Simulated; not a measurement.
All-electron atom: U IV in [Rn] 5f3.

Method: scalar-relativistic Kohn-Sham, PBE, spin-polarised, spherical densities, point nucleus; open shells are filled with parallel spins first (spin-orbit coupling, left out, can overturn this in heavy ions); computed with a radial shooting solver on a logarithmic mesh with Libxc functionals.

Energy parts (eV):
part                       energy
total                  -761313.45
kinetic                 896619.50
electron-nucleus      -1926383.46
Hartree                 281275.50
exchange-correlation    -12824.99

Orbitals (lengths in bohr, moments of r in powers of bohr; r(90%) holds 90 % of the orbital's charge):
orbital  occ.  eigenvalue (eV)      <r>  r(90%)
1s up       1        -116133.6  0.01363  0.0253
1s down     1        -116133.6  0.01363  0.0253
2s up       1        -21732.19  0.05726  0.0895
2s down     1        -21732.19  0.05726  0.0895
2p up       3        -18045.19  0.05340  0.0874
2p down     3        -18045.19  0.05340  0.0874
3s up       1        -5503.923   0.1478   0.217
3s down     1        -5503.659   0.1478   0.217
3p up       3        -4481.011   0.1521   0.228
3p down     3        -4480.736   0.1521   0.228
3d up       5        -3596.965   0.1384   0.214
3d down     5        -3596.752   0.1383   0.214
4s up       1        -1419.476   0.3201   0.458
4s down     1        -1419.301   0.3201   0.458
4p up       3        -1085.517   0.3449   0.498
4p down     3        -1085.374   0.3449   0.498
4d up       5        -750.4879   0.3580   0.529
4d down     5        -750.3323   0.3580   0.529
4f up       7        -395.4125   0.3546   0.550
4f down     7        -395.1596   0.3546   0.549
5s up       1        -333.2102   0.6673   0.942
5s down     1        -332.3217   0.6664   0.940
5p up       3        -230.2976   0.7520    1.07
5p down     3        -229.0838   0.7506    1.07
5d up       5        -122.2493   0.8844    1.29
5d down     5        -120.6755   0.8823    1.28
5f up       3         -26.4377    1.403    2.24
5f down     0         -24.7435    1.425    2.29
6s up       1         -71.2272    1.462    2.07
6s down     1         -69.4755    1.469    2.08
6p up       3         -46.1090    1.776    2.54
6p down     3         -44.7145    1.792    2.57

The highest occupied level is 5f up at -26.438 eV. The density falls to 0.001 e/bohr^3 at r = 3.60 bohr. Spin moment in Bohr magnetons: 3. For comparison, the ionisation energy in NIST's Atomic Spectra Database is 37 eV (measured). In exact Kohn-Sham theory the highest level is minus the ionisation energy, but local and semilocal functionals leave it too shallow, through self-interaction and a potential that decays too fast; potentials with the right tail come closer. Summed over all electrons, <r^2> = 51.99 bohr^2, which gives a Langevin (diamagnetic) susceptibility term of -41.2 x 10^-6 cm^3/mol.

The calculation behind this took 0.36 s of wall time on one thread (processor not recorded).
